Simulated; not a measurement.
Reactions of AlH5OSn (`[OH][SnH2][AlH2]`).

Isolated molecules relaxed with PBE0-D4/def2-TZVP; ΔE leaves out vibrations. CCSD(T)/CBS is the MP2 limit (def2-TZVPP, def2-QZVPP) plus CCSD(T) − MP2 in def2-TZVPP, frozen cores. This one scheme is used for every species, atoms too. Open shells (•) are unrestricted, without spin–orbit coupling. Spin–orbit coupling would lower the free atoms: a little for Al, O; strongly for Sn. def2 core potentials past Kr. For Se, Sn outer-core shells are correlated without core-valence functions, so the limit isn't a true one: a few kJ/mol of doubt a bond, and 10 to 20 or more in all where bonds break to atoms. Scalar relativity is left out up to krypton. One conformer a species, not always the lowest.

**Question.** Order these by ΔE at CCSD(T)/CBS, lowest first. (An estimate is asked.)
A. `[OH][SnH2][AlH2]` → Al• + 5 H• + O• + Sn•
B. `[OH][SnH2][AlH2]` + `OC=S` → `[AlH2][O]C=S` + `[OH][SnH3]`
C. `[OH][SnH2][AlH2]` + `NC=O` → `O=C[NH][SnH2][OH]` + `[AlH3]`
D. `[OH][SnH2][AlH2]` + CH₄ → `[CH3][SnH2][AlH2]` + H₂O
E. `[OH][SnH2][AlH2]` + CH₃OH → `C[O][SnH2][OH]` + `[AlH3]`
F. `[OH][SnH2][AlH2]` + H₂Se → `[OH][SnH2][SeH]` + `[AlH3]`

**Answer.** B (-1.01 eV), F (-0.49 eV), C (+0.02 eV), E (+0.18 eV), D (+0.35 eV), A (+21.61 eV).

Largest T1 diagnostic: 0.018, for Al•.

Wall times of runs on species here (3 to 10 atoms): PBE0-D4/def2-TZVPP single point (14 runs), 0.2 to 4.5 s each; PBE0-D4/def2-TZVP vibrational analysis (12 runs), 0.8 s to 2.8 min each. They ran on 2 to 4 threads of various AMD EPYC, Arm Neoverse and Intel Xeon processors (where recorded). Some hosts were shared, so the times are rough. The program was a development build.
